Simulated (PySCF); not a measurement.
A series of related molecules.

All values: CAM-B3LYP/def2-SVPD (PySCF) at GFN2-xTB geometries, gas phase, one conformer each. Core orbitals are frozen in the response; Δα² is half the sum of the squared differences of the principal polarisabilities.

Question: Rank by HOMO energy, highest first.
A. `C=C1[SiH2][C@H]1C#CC`
B. `C=C1[SiH2][C@@H]1S(=O)(=O)O`
C. `COC[C@@H]1[SiH2]C1=C`
D. `C=C1[SiH2][C@H]1OC=O`
E. `C=C1[SiH2][C@H]1C(Cl)(Cl)Cl`
F. `C=C1[SiH2][C@@H]1NC(C)=O`

Answer: A (-7.65 eV), F (-7.80 eV), C (-8.36 eV), D (-8.68 eV), E (-9.03 eV), B (-9.25 eV).

Question: Rank by HOMO–LUMO gap, highest first.
A. `C1(=C)[C@H](C=O)[SiH2]1`
B. `C=C1C[SiH2]1`
C. `C=C1[SiH2][C@H]1C#CC`
D. `C=C1[SiH2][C@H]1N(C)C`
E. `C=C1[SiH2][C@H]1OC(F)(F)F`
F. `C=C1[C@H](COC)[SiH2]1`

Answer: B (9.23 eV), F (8.95 eV), E (8.80 eV), A (8.41 eV), C (8.24 eV), D (8.03 eV).

All values together:

| SMILES | change | formula | μ (D) | HOMO (eV) | LUMO (eV) | α (Å³) | Δα (Å³) | electrons | α per electron (Å³) |
| --- | --- | --- | --- | --- | --- | --- | --- | --- | --- |
| C=C1C[SiH2]1 | parent | C3H6Si | 0.39 | -8.50 | 0.73 | 9.64 | 4.70 | 38 | 0.254 |
| C=C1[SiH2][C@H]1OC=O | H on C replaced by OCHO | C4H6O2Si | 2.88 | -8.68 | 0.02 | 12.51 | 4.25 | 60 | 0.208 |
| C=C1[SiH2][C@@H]1S(=O)(=O)O | H on C replaced by SO3H | C3H6O3SSi | 3.25 | -9.25 | -0.19 | 13.45 | 4.27 | 78 | 0.172 |
| C=C1[SiH2][C@@H]1CF | H on C replaced by CH2F | C4H7FSi | 1.83 | -8.62 | 0.45 | 11.42 | 4.29 | 54 | 0.211 |
| C=C1[SiH2][C@H]1C(Cl)(Cl)Cl | H on C replaced by CCl3 | C4H5Cl3Si | 2.76 | -9.03 | -0.03 | 17.05 | 4.65 | 94 | 0.181 |
| C=C1[SiH2][C@H]1N(C)C | H on C replaced by NMe2 | C5H11NSi | 0.47 | -7.44 | 0.59 | 14.59 | 4.90 | 62 | 0.235 |
| C=C1[SiH2][C@H]1C#CC | H on C replaced by propynyl | C6H8Si | 0.56 | -7.65 | 0.59 | 15.02 | 6.92 | 58 | 0.259 |
| C=C1[SiH2][C@H]1COC | H on C replaced by CH2OCH3 | C5H10OSi | 1.16 | -8.36 | 0.60 | 13.84 | 5.07 | 62 | 0.223 |
| C=C1[SiH2][C@H]1OC(F)(F)F | H on C replaced by OCF3 | C4H5F3OSi | 3.39 | -8.99 | -0.18 | 12.15 | 4.17 | 78 | 0.156 |
| C=C1[SiH2][C@@H]1NC(C)=O | H on C replaced by NHCOCH3 | C5H9NOSi | 3.99 | -7.80 | 0.25 | 15.15 | 5.07 | 68 | 0.223 |
| C=C1[SiH2][C@H]1C=O | H on C replaced by CHO | C4H6OSi | 4.27 | -8.49 | -0.08 | 11.88 | 4.29 | 52 | 0.228 |
| C=C1[SiH2][C@H]1N([SiH3])[SiH3] | H on C replaced by N(SiH3)2 | C3H11NSi3 | 0.56 | -7.57 | 0.26 | 18.10 | 3.76 | 78 | 0.232 |

Conformers: `[CH2:1]=[C:2]1[SiH2:3][C@H:4]1[O:5][CH:6]=[O:7]` with Si3–C4–O5–C6 -134°, C4–O5–C6–O7 0°; `[CH2:1]=[C:2]1[SiH2:3][C@@H:4]1[S:5](=[O:6])(=[O:7])[OH:8]` with Si3–C4–S5–O6 -161°, C4–S5–O8–H 135°; `[CH2:1]=[C:2]1[SiH2:3][C@@H:4]1[CH2:5][F:6]` with Si3–C4–C5–F6 75°; `[CH2:1]=[C:2]1[SiH2:3][C@H:4]1[N:5]([CH3:6])[CH3:7]` with Si3–C4–N5–C6 -87°; `[CH2:1]=[C:2]1[SiH2:3][C@H:4]1[CH2:5][O:6][CH3:7]` with Si3–C4–C5–O6 -59°, C4–C5–O6–C7 -68°; `[CH2:1]=[C:2]1[SiH2:3][C@H:4]1[O:5][C:6]([F:7])([F:8])[F:9]` with Si3–C4–O5–C6 -76°; `[CH2:1]=[C:2]1[SiH2:3][C@@H:4]1[NH:5][C:6]([CH3:7])=[O:8]` with Si3–C4–N5–C6 128°, C4–N5–C6–C7 180°; `[CH2:1]=[C:2]1[SiH2:3][C@H:4]1[CH:5]=[O:6]` with Si3–C4–C5–O6 -123°; `[CH2:1]=[C:2]1[SiH2:3][C@H:4]1[N:5]([SiH3:6])[SiH3:7]` with Si3–C4–N5–Si6 36°.

Question: Give the shifts from the parent, `C=C1C[SiH2]1`.

Answer: 
```tsv
SMILES	change in μ (D)	change in HOMO (eV)	change in LUMO (eV)	change in mean α (Å³)
C=C1[SiH2][C@H]1OC=O	+2.49	-0.18	-0.71	+2.87
C=C1[SiH2][C@@H]1S(=O)(=O)O	+2.86	-0.75	-0.92	+3.81
C=C1[SiH2][C@@H]1CF	+1.44	-0.12	-0.28	+1.78
C=C1[SiH2][C@H]1C(Cl)(Cl)Cl	+2.37	-0.53	-0.76	+7.41
C=C1[SiH2][C@H]1N(C)C	+0.08	+1.06	-0.14	+4.95
C=C1[SiH2][C@H]1C#CC	+0.17	+0.85	-0.14	+5.38
C=C1[SiH2][C@H]1COC	+0.77	+0.14	-0.13	+4.20
C=C1[SiH2][C@H]1OC(F)(F)F	+3.00	-0.49	-0.91	+2.51
C=C1[SiH2][C@@H]1NC(C)=O	+3.60	+0.70	-0.48	+5.51
C=C1[SiH2][C@H]1C=O	+3.88	+0.01	-0.81	+2.24
C=C1[SiH2][C@H]1N([SiH3])[SiH3]	+0.17	+0.93	-0.47	+8.46
```

Question: How closely does the mean polarisability follow the number of electrons in this set?

Answer: The correlation coefficient is 0.72; α per electron runs from 0.156 to 0.259 Å³.

Run times: 12 timed runs behind this (TDDFT CAM-B3LYP/def2-SVPD; inputs of 10 to 18 atoms) took 19 s to 2.2 min of wall time each (median 74 s), on one thread of Arm Neoverse N1 or Arm Neoverse V1. The hosts were shared with other jobs, which can slow a run.
